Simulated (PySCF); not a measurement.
# Identify the compound

An unknown has the formula C$_{7}$H$_{9}$P. Its calculated NMR data are:

$^{1}$H NMR (300 MHz, computed): δ 9.18 (m, 1H), 8.03 (m, 1H), 8.02 (m, 1H), 7.77 (m, 1H), 3.06 (m, 2H), 1.32 (t, 3H).

$^{13}$C{$^{1}$H} NMR (computed): δ 189.8 (C), 166.5 (CH), 138.3 (CH), 135.9 (CH), 134.6 (CH), 38.8 (CH2), 26.2 (CH3).

- σ from GIAO-PBE0/pcSseg-1
- geometry from GFN2-xTB
- code: PySCF
- one conformer, equivalent nuclei averaged, isolated molecule, relativity neglected

Referencing at the same level of theory: $^{1}$H (σ = 31.72 ppm), $^{13}$C (σ = 186.93 ppm) vs TMS.

Task: Choose the structure that fits.
A. Cc1cccpc1C
B. C=Cc1c[pH]c(C)c1
C. C=Cc1ccc(C)[pH]1
D. CCc1ccccp1
E. C=Cc1[pH]ccc1C

Result: D. 

7 carbon signals for 7 carbons: no two carbons are equivalent. Carbon types of the structure: 1 × C, 4 × CH, 1 × CH2, 1 × CH3, which accounts for all hydrogens. δC 189.8: substituted aromatic carbon. δC 166.5, 138.3, 135.9, 134.6: aromatic CH. δC 38.8: sp3 CH2 on an aromatic ring; a saturated carbon with 2 carbon neighbours and no heteroatom attached. δH 9.18, 8.03, 8.02, 7.77: hydrogen on an aromatic CH; ring-current deshielding. δH 3.06: hydrogen on an sp3 CH2 on an aromatic ring; benzylic-type position, deshielded by the ring.

The others: C=Cc1c[pH]c(C)c1 would give 7 signals for carbon-bound and other non-exchanging H, not 6; C=Cc1[pH]ccc1C would give 7 signals for carbon-bound and other non-exchanging H, not 6; Cc1cccpc1C would give 5 signals for carbon-bound and other non-exchanging H, not 6; C=Cc1ccc(C)[pH]1 would give 7 signals for carbon-bound and other non-exchanging H, not 6.

Splittings by $^{31}$P in the carbon and heteronuclear signals aren't shown, as no couplings were computed. Shifts are as computed. Against solution values, carbons near 30 ppm lie about +3 ppm off and those near 130 ppm about +5 ppm. Of 1211 compounds with measured shifts, 218 miss one by over three times the rms of a fit or turn the order of signals round; such compounds aren't used in these exercises. No couplings were computed; multiplicities are counted from neighbouring protons, with m where these are inequivalent, close in shift, in a saturated or five-membered ring or joined by F or P, and br s for small geminal =CH2 splittings.

Timing: 5 timed runs behind this (PBE0/pcSseg-1 NMR shielding; inputs of 17 atoms) took 20 to 92 s of wall time each (median 43 s), on one thread of AMD EPYC 9R14 or Intel Xeon Platinum 8488C (where recorded). Some hosts were shared, so the times are rough.
